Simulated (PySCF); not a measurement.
## Unknown compound

Molecular formula: C8H14OSi. Simulated spectra:

$^{1}$H NMR (600 MHz, computed): δ 5.22 (br s, 1H), 4.89 (br s, 1H), 4.69 (m, 1H), 4.46 (m, 1H), 3.37 (m, 1H), 3.17 (m, 1H), 2.34 (m, 1H), 2.11 (s, 3H), 2.07 (s, 3H), 1.33 (m, 1H).

$^{13}$C{$^{1}$H} NMR (computed): δ 219.5 (C), 161.4 (C), 115.5 (CH2), 50.3 (CH), 41.9 (CH), 37.6 (CH3), 27.1 (CH3), 13.4 (CH2).

[PySCF 2.14.0 with density-fitted response routines: GFN2-xTB geometry; PBE0/pcSseg-1 with gauge-including orbitals; non-relativistic Hamiltonian; one averaged value for each set of equivalent atoms; a single conformation; in vacuum]

Referencing at the same level of theory: $^{1}$H (σ = 31.72 ppm), $^{13}$C (σ = 186.93 ppm) against TMS.

Problem. Which of these isomers gave the spectra?
A. C=C(C)[C@@H]1C[SiH2][C@@H]1C(C)=O
B. C#C[Si@]1(C)C[C@H](OCC)C1
C. C#C[Si@]1(C)C[C@@H](COC)C1
D. CO/C=C\[C@H](C)C1=C[SiH2]C1
E. C=C(C)[C@@]1([SiH3])C[C@H]1C(C)=O

Solution. A. 

Rings plus π bonds: 3 (1 ring in the answer). 8 carbon signals for 8 carbons: no two carbons are equivalent. Carbon types of the structure: 2 × C, 2 × CH, 2 × CH2, 2 × CH3, leaving 2 H on heteroatoms. δC 219.5: ketone carbonyl carbon; low-lying n→π* states of the double bond to the heteroatom give a large paramagnetic term (-283 ppm). δC 161.4: fully substituted alkene carbon; the olefinic region. δC 115.5: terminal =CH2 carbon; an sp2 carbon of a C=C bond. δH 2.11: hydrogen on an allylic methyl carbon; allylic position. δH 2.07: hydrogen on a methyl carbon α to a carbonyl; α to C=O.

The others: C#C[Si@]1(C)C[C@H](OCC)C1 would give 7 carbon signals, not 8; C=C(C)[C@@]1([SiH3])C[C@H]1C(C)=O would give 8 signals for carbon-bound and other non-exchanging H, not 10; C#C[Si@]1(C)C[C@@H](COC)C1 would give 7 carbon signals, not 8; CO/C=C\[C@H](C)C1=C[SiH2]C1 has carbons computed at 179.9, 154.1, 127.6, 116.7, 60.0, 40.0, 20.2, 19.2, with a different DEPT pattern.

Shifts are as computed. Against solution values, carbons near 30 ppm lie about +3 ppm off and those near 130 ppm about +5 ppm. Of 1211 compounds with measured shifts, 218 miss one by over three times the rms of a fit or turn the order of signals round; such compounds aren't used in these exercises. Multiplicities follow the n + 1 count of equivalent neighbours, as no J values were calculated; m marks all less simple cases, F and P coupling included.

Time and hardware: 5 timed runs behind this (PBE0/pcSseg-1 NMR shielding; inputs of 24 atoms) took 1.8 to 4.1 min of wall time each (median 2.4 min), on one thread of various Arm Neoverse and Intel Xeon processors. The hosts were shared, so the times are rough.
